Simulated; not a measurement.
Mulliken charges of CH₄Cl₂GeS (`[SH][GeH2][CH](Cl)Cl`) from B3LYP/def2-TZVPP (PBE0-D4/def2-TZVP geometry).

| atom | x (Å) | y (Å) | z (Å) | charge (e) |
| --- | --- | --- | --- | --- |
| S1 | -0.921 | -0.177 | -2.115 | -0.280 |
| Ge2 | 0.203 | -0.871 | -0.348 | 0.243 |
| C3 | 0.473 | 0.654 | 0.897 | -0.065 |
| Cl4 | -1.106 | 1.273 | 1.419 | -0.117 |
| Cl5 | 1.456 | 1.916 | 0.149 | -0.102 |
| H6 | -2.016 | 0.132 | -1.399 | 0.116 |
| H7 | 1.567 | -1.359 | -0.849 | 0.021 |
| H8 | -0.563 | -1.953 | 0.429 | 0.013 |
| H9 | 0.994 | 0.339 | 1.800 | 0.172 |

By hand: the dipole of these point charges (1 e Å = 4.8032 D).

Σ q r = (0.220, -0.529, 0.403) e Å, of length 0.700 e Å = 3.36 D.

How does the dipole of the full density compare? (An estimate is asked.)

The calculation gave: (0.067, -0.319, 0.231) e Å, 1.92 D; the point charges give 1.75 times that, at 9° from its direction.

Point charges leave out the atoms' own dipoles, such as those of lone pairs, and Mulliken's split depends on the basis, so the two needn't agree.

B3LYP here is the variant with VWN-RPA as its local correlation; programs differ in this.

Wall times of runs on this molecule (9 atoms): PBE0-D4/def2-TZVPP single point, 6 s; PBE0-D4/def2-TZVP relaxation, 60 s. They ran on 4 threads of Arm Neoverse V1. The hosts were shared, and the program was a development build.
